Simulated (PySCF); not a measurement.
C9H11, charge +1, triplet (typed; the unrestricted solution is spin-contaminated), geometry from GFN2-xTB of the parent state (a state made from the parent by changing its charge; the spin is typed, not shown lowest); MP2/STO-3G (PySCF).

The PySCF input:
```python
from pyscf import gto, scf, mp

mol = gto.Mole()
mol.atom = '''
    C    -0.799341    2.700150   -0.409669
    C    -0.416402    1.406593   -0.213409
    C    -1.394587    0.382993    0.027566
    C    -1.011676   -0.923257    0.226004
    C    -1.995283   -2.011708    0.478465
    C     0.362508   -1.224540    0.185788
    C     1.362473   -0.261726   -0.046218
    C     2.791509   -0.677920   -0.070393
    C     0.972568    1.042575   -0.243854
    H    -1.839301    2.990619   -0.389947
    H    -0.076747    3.481736   -0.592043
    H    -2.437872    0.660482    0.049736
    H    -1.909602   -2.781648   -0.286850
    H    -3.013306   -1.634939    0.481918
    H    -1.794262   -2.485810    1.437983
    H     0.666645   -2.251909    0.341661
    H     2.952553   -1.426861   -0.844349
    H     3.448306    0.165519   -0.258977
    H     3.067892   -1.131024    0.880483
    H     1.705079    1.814871   -0.425299
'''
mol.basis = 'sto-3g'
mol.charge = 1
mol.spin = 2
mol.verbose = 4
mol.build()

mf = scf.UHF(mol)
mf.kernel()

pt = mp.MP2(mf)
pt.kernel()
print('E(MP2) = %.10f' % pt.e_tot)
```

It wrote (shortened):

```
PySCF version 2.14.0

[INPUT] verbose = 4
[INPUT] num. atoms = 20
[INPUT] num. electrons = 64
[INPUT] charge = 1
[INPUT] spin (= nelec alpha-beta = 2S) = 2
[INPUT] symmetry False subgroup None
[INPUT] Mole.unit = angstrom
[INPUT] Symbol           X                Y                Z      unit          X                Y                Z       unit  Magmom
[...]
nuclear repulsion = 410.737435838724
number of shells = 38
number of NR pGTOs = 168
number of NR cGTOs = 56
basis = sto-3g
ecp = {}

******** <class 'pyscf.scf.uhf.UHF'> ********
method = UHF
initial guess = minao
damping factor = 0
level_shift factor = 0
DIIS = <class 'pyscf.scf.diis.CDIIS'>
diis_start_cycle = 1
diis_space = 8
diis_damp = 0
SCF conv_tol = 1e-09
SCF conv_tol_grad = None
SCF max_cycles = 50
direct_scf = True
direct_scf_tol = 1e-13
number electrons alpha = 33  beta = 31
Set gradient conv threshold to 3.16228e-05
init E= -345.666721015818

cycle= 1 E= -342.679719287715  delta_E= 2.99  |g|= 0.312  |ddm|=  4.1
cycle= 2 E= -342.771223056872  delta_E= -0.0915  |g|= 0.112  |ddm|= 0.584
cycle= 3 E= -342.789182947099  delta_E= -0.018  |g|= 0.0626  |ddm|= 0.222
cycle= 4 E= -342.796858119314  delta_E= -0.00768  |g|= 0.0375  |ddm|= 0.137
cycle= 5 E= -342.801736175986  delta_E= -0.00488  |g|= 0.0113  |ddm|= 0.18
cycle= 6 E= -342.802053153524  delta_E= -0.000317  |g|= 0.00486  |ddm|= 0.0487
cycle= 7 E= -342.802100607361  delta_E= -4.75e-05  |g|= 0.00275  |ddm|= 0.0122
cycle= 8 E= -342.802127065496  delta_E= -2.65e-05  |g|= 0.00183  |ddm|= 0.0108
cycle= 9 E= -342.802145784165  delta_E= -1.87e-05  |g|= 0.00123  |ddm|= 0.0106
cycle= 10 E= -342.802157339899  delta_E= -1.16e-05  |g|= 0.000612  |ddm|= 0.0114
cycle= 11 E= -342.802160206565  delta_E= -2.87e-06  |g|= 0.000202  |ddm|= 0.00711
cycle= 12 E= -342.802160387325  delta_E= -1.81e-07  |g|= 5.97e-05  |ddm|= 0.00177
cycle= 13 E= -342.802160394304  delta_E= -6.98e-09  |g|= 2.27e-05  |ddm|= 0.000274
cycle= 14 E= -342.802160395145  delta_E= -8.41e-10  |g|= 7.85e-06  |ddm|= 6.61e-05
Extra cycle  E= -342.802160395215  delta_E= -7e-11  |g|= 4.69e-06  |ddm|= 1.28e-05
converged SCF energy = -342.802160395215  <S^2> = 2.2452657  2S+1 = 3.159282

******** <class 'pyscf.mp.ump2.UMP2'> ********
nocc = (np.int64(33), np.int64(31)), nmo = (56, 56)
E(UMP2) = -343.243813248414  E_corr = -0.44165285319861
E(SCS-UMP2) = -343.264177670899  E_corr = -0.462017275683334
E_corr(same-spin) = -0.0784224786403823
E_corr(oppo-spin) = -0.363230374558228
E(MP2) = -343.2438132484
```
